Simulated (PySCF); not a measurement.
## How the electrostatic solvation energy scales with the dielectric constant

System: H6BNO2 (SMILES N.OBO), singlet, at the geometry of the source list. Level: HF/6-31G (PySCF). Sums are taken with unrounded values, so a last digit can differ.

IEF-PCM at a fixed geometry gives E(solvent) - E(gas) = -14.83 kcal/mol in dichloromethane (ε = 8.93). Other solvents: tetrahydrofuran (ε = 7.4257), chloroform (ε = 4.7113), toluene (ε = 2.3741), n-hexane (ε = 1.8819).

Question: Estimate the other solvents by scaling with f(ε) = (ε - 1)/(2ε + 1) (Onsager, for a dipole).

Answer: f = 0.4205 for dichloromethane; each estimate is -14.83 × f(ε)/0.4205.
| solvent | f(ε) | estimate (kcal/mol) | IEF-PCM run (kcal/mol) |
|---|---|---|---|
| tetrahydrofuran | 0.4054 | -14.30 | -14.28 |
| chloroform | 0.3561 | -12.56 | -12.48 |
| toluene | 0.2390 | -8.43 | -8.29 |
| n-hexane | 0.1851 | -6.53 | -6.39 |
The scaling leaves out higher multipoles, the cavity's shape and the solute's polarisation. Cavity and dispersion terms are in neither column.
